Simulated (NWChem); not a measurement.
```csv
,SMILES,formula,geometry optimised at
A,C[SiH](Cl)Cl,CH4Cl2Si,PBE0/def2-SVP
B,[SiH]N,"SiNH3, singlet",PBE0/def2-SVP
C,F[C]F,"CF2, singlet",PBE0/def2-SVP
D,F[Si]F,"SiF2, singlet",PBE0/def2-SVP
```

Question: Rank by solvation free energy in water, lowest first, as NWChem gives it at PBE0/def2-SVP with SMD on gas-phase geometries.

Answer: B (-2.5 kcal/mol), D (-0.9 kcal/mol), A (0.1 kcal/mol), C (3.5 kcal/mol)
